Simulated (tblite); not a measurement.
Br₃Ge, charge +1, singlet, at a GFN2-xTB geometry (a state made from the parent by changing its charge); tblite 0.6.0 with GFN1-xTB.

The tblite input:
```
$ tblite run mol.xyz --method gfn1 --charge 1 --spin 0 --guess eeq --json tblite.json --no-restart

# file mol.xyz
4

Br     2.15381486    -0.76656861     0.03488864
Ge     0.00000000     0.00000000     0.00000000
Br    -1.74104207    -1.48206826    -0.00304627
Br    -0.41277279     2.24863687    -0.03184237
```

Output, abridged:

```
xTB calculator
 | screened Coulomb repulsion
 | Coulomb electrostatics
 |  * isotropic Klopman-Ohno-Mataga-Nishimoto electrostatics
 |  * onsite third-order electrostatics
 | DFT-D3(BJ) dispersion correction

halogen bonding energy    0.0000000000000E+00 Eh
repulsion energy          3.0443568139040E-02 Eh
dispersion energy        -2.2775350183229E-03 Eh
number of electrons       2.4000000000000E+01 e
integral cutoff           4.0000000000000E+01 bohr

------------------------------------------------------------
  cycle        total energy    energy error   density error
------------------------------------------------------------
      1     -12.95787547726  -1.2986042E+01   4.1043326E-01
      2     -12.95480409369   3.0713836E-03   2.1563687E-01
      3     -12.40095478751   5.5384931E-01   3.0750439E-01
      4     -12.95234176640  -5.5138698E-01   9.1395684E-02
      5     -12.97175136902  -1.9409603E-02   5.0876441E-02
      6     -12.98035821344  -8.6068444E-03   3.3951687E-03
      7     -12.98040141134  -4.3197896E-05   9.5133645E-05
      8     -12.98040119822   2.1311729E-07   2.5342256E-04
      9     -12.98040142164  -2.2342203E-07   4.4667053E-05
     10     -12.98040142875  -7.1070403E-09   2.6839062E-07
------------------------------------------------------------

electronic energy        -1.3008567461873E+01 Eh
total energy             -1.2980401428752E+01 Eh

Post processing:
 | Mayer-Wiberg bond orders

[Info] JSON dump of results written to 'tblite.json'
```
